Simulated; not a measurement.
Values are calculated unless marked as measured or tabulated.
Species: Ho XII. Configuration: [Kr] 4d10 4f7 5s2 5f1 (not the ground configuration). Level of theory: Dirac Kohn-Sham, PBE, spin-unpolarised, spherical densities, point nucleus; open shells fill j = l - 1/2 first (a radial shooting solver on a logarithmic mesh with Libxc functionals).

X-ray form factor f0, the Fourier transform of the density (f0(0) = 56):

sin(theta)/lambda (1/angstrom),f0 (electrons)
0.05,55.689
0.1,54.787
0.15,53.382
0.2,51.591
0.25,49.534
0.3,47.315
0.4,42.691
0.5,38.149
0.6,33.942
0.8,27.022
1,22.174
1.25,18.341
1.5,15.921
2,12.391

Run time: the calculation behind this took 0.15 s (wall time) on one thread of Arm Neoverse V2. The host was shared with other jobs, which can slow a run.
